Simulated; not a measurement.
Computed with an electronic-structure code on PBE0-D4/def2-TZVP structures; ΔE is electronic, products minus reactants. CBS: MP2 limit from def2 TZ/QZ plus the TZ coupled-cluster correction, frozen cores. This one scheme is used for every species, atoms too. For atomizations the MP2-based limit and the directly extrapolated one differ by several kJ/mol either way, and by 10 to 25 for some Ge, Se and Sn compounds, so smaller differences from it don't rank the levels. Functionals use def2-TZVPP. Open shells (•) are unrestricted, without spin–orbit coupling. Spin–orbit coupling would lower the free atoms: a little for Al, C, Si. Each species was taken in one conformer, which may not be the lowest.

Consider the atomization: `C#C[SiH2][PH][AlH2]` → Al• + 2 C• + 6 H• + P• + Si•.

```
             level  ΔE (eV)  difference from CCSD(T)/CBS
         revPBE-D4    37.86                        -0.28
        r2SCANh-D4    38.07                        -0.07
        r2SCAN0-D4    37.75                        -0.39
              PBE0    37.80                        -0.34
             BHLYP    36.76                        -1.38
      MP2/def2-SVP    35.76                        -2.38
SCS-MP2/def2-TZVPP    37.42                        -0.72
   CCSD/def2-TZVPP    36.34                        -1.80
     HF/def2-QZVPP    27.69                       -10.45
    MP2/def2-QZVPP    38.06                        -0.08
       CCSD(T)/CBS    38.14                            0
```

Q: What do rigid-rotor, harmonic-oscillator terms from PBE0-D4/def2-TZVP frequencies (298.15 K, 1 bar) make of the CCSD(T)/CBS value? (Estimate.)

A: the program gave: ΔZPE = -1.65 eV, ΔH = +36.94 eV, ΔS = 1136 J/(mol·K), ΔG = +33.43 eV. Open shells count their whole term as degenerate.

Largest T1 diagnostic among the species: 0.018.

From r2SCAN to r2SCAN0 (25 % exact exchange), in def2-TZVPP and without D4, ΔE moves by −0.55 eV: exact exchange takes away binding that semilocal exchange gives to molecules. Leaving LDA and LC-ωPBE aside and taking each functional with its dispersion term where it has one, the values, not all of them listed here, spread over 1.47 eV, from BHLYP-D4 to B97M-V. LDA lies +4.80 eV from PBE without D4, its usual overbinding.

Wall times of runs on species here (11 atoms): revPBE-D4/def2-TZVPP single point, 2.5 s; LC-wPBE/def2-TZVPP single point, 3.4 s; BHLYP-D4/def2-TZVPP single point, 4.2 s; r2SCAN0-D4/def2-TZVPP single point, 7 s; PBE0-D4/def2-TZVP relaxation, 51 s; PBE0-D4/def2-TZVP vibrational analysis, 3 min. They ran on 4 threads of Arm Neoverse V1. The hosts were shared, and the program was a development build.
